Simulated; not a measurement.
Reactions of CH$_{9}$NO$_{2}$Si$_{2}$ (`CO[Si](N)(O)[SiH3]`).

Program: an electronic-structure code. Geometries: PBE0-D4/def2-TZVP. ΔE: electronic, gas phase. CCSD(T)/CBS adds triple-zeta CCSD(T) − MP2 to the extrapolated MP2 energy (def2 sets, frozen cores). This one scheme is used for every species. DFT in def2-TZVPP. Elements past krypton have def2 core potentials. For Ge, Sn outer-core shells are correlated without core-valence functions, which leaves a few kJ/mol of doubt a bond. Scalar relativity is left out up to krypton. Each species was taken in one conformer, which may not be the lowest.

| reaction | PBE-D4 (kcal/mol) | CCSD(T)/CBS(def2) (kcal/mol) |
| --- | --- | --- |
| `CO[Si](N)(O)[SiH3]` + `[OH][GeH]([OH])[OH]` → `[OH][GeH]([OH])[O][SiH3]` + `CO[SiH](N)O` | -18.5 | -25.8 |
| `CO[Si](N)(O)[SiH3]` + CH₃OH → `CO[SiH3]` + `CO[SiH](N)O` | -16.1 | -22.4 |
| `CO[Si](N)(O)[SiH3]` + `CNB(C)C` → `CO[Si](C)(N)O` + `CNB(C)[SiH3]` | 1.3 | 0.0 |
| `CO[Si](N)(O)[SiH3]` + `C[O][Zn][OH]` → `C[O][Zn][O][SiH3]` + `CO[SiH](N)O` | -19.2 | -27.4 |
| `CO[Si](N)(O)[SiH3]` + `[NH2][Sn][OH]` → `[NH2][Sn][O][SiH3]` + `CO[SiH](N)O` | -20.8 | -28.2 |
| `CO[Si](N)(O)[SiH3]` + `COB(O)O` → `COB(O)O[SiH3]` + `CO[SiH](N)O` | -13.2 | -20.0 |

Largest T1 diagnostic: 0.017, for `C[O][Zn][OH]`.

Wall times of runs on species here: PBE0-D4/def2-TZVP vibrational analysis (11 runs), 26 s to 4.3 min each. They ran on 2 to 4 threads of various AMD EPYC and Arm Neoverse processors (where recorded), plus one NVIDIA H100 GPU for one of the runs. Some shared hosts and GPUs; development build.
